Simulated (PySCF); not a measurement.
C₃H₁₀BClOSi, singlet, geometry from GFN2-xTB.

Input for PySCF:
```python
from pyscf import gto, scf, mcscf, mp
import numpy

mol = gto.M(
    atom='''
B     0.770029   -0.095478    0.813413
Cl    0.166365   -1.142873    2.102794
O     1.975012    0.436226    0.964744
H     2.479080    0.238728    1.759863
Si   -0.327491    0.295940   -0.806396
C     0.688600    1.182235   -2.162946
C    -1.813565    1.427198   -0.369256
C    -1.056776   -1.300663   -1.575601
H     0.075968    1.427497   -3.024661
H     1.117042    2.106703   -1.788752
H     1.509826    0.562242   -2.509199
H    -1.482569    2.387294    0.016095
H    -2.444820    0.971154    0.387818
H    -2.432663    1.618868   -1.239986
H    -1.652146   -1.847218   -0.850193
H    -0.275212   -1.969271   -1.925010
H    -1.697641   -1.075356   -2.422131
''',
    basis='sto-3g',
    charge=0,
    spin=0,
    verbose=4,
)

mf = scf.RHF(mol)
mf.kernel()
mc = mcscf.CASSCF(mf, 5, 4)
mc.fix_spin_(ss=0.0)
noons, natorbs = mcscf.addons.make_natural_orbitals(mp.MP2(mf).run())
mc.kernel(natorbs)
occ = numpy.linalg.eigvalsh(mc.fcisolver.make_rdm1(mc.ci, mc.ncas, mc.nelecas))[::-1]
ss = mc.fcisolver.spin_square(mc.ci, mc.ncas, mc.nelecas)[0]
print('natural occupations', occ.round(4), ' <S^2>', round(ss, 4))
```

Problem. What SCF-reference HOMO-LUMO gap does CASSCF(4,5)/STO-3G (PySCF) give?

Solution. 16.26 eV

Problem. Predict the SCF-reference HOMO energy from CASSCF(4,5)/STO-3G.

Solution. -9.09 eV

Problem. What number of basis functions does CASSCF(4,5)/STO-3G give?

Solution. 53

Problem. What is the computed SCF-reference Mulliken (on the basis functions themselves) charges in atom order (CASSCF(4,5)/STO-3G)?

Solution. B1 0.27, Cl2 -0.30, O3 -0.35, H4 0.25, Si5 0.77, C6 -0.36, C7 -0.36, C8 -0.36, H9 0.05, H10 0.05, H11 0.05, H12 0.05, H13 0.05, H14 0.05, H15 0.05, H16 0.05, H17 0.05
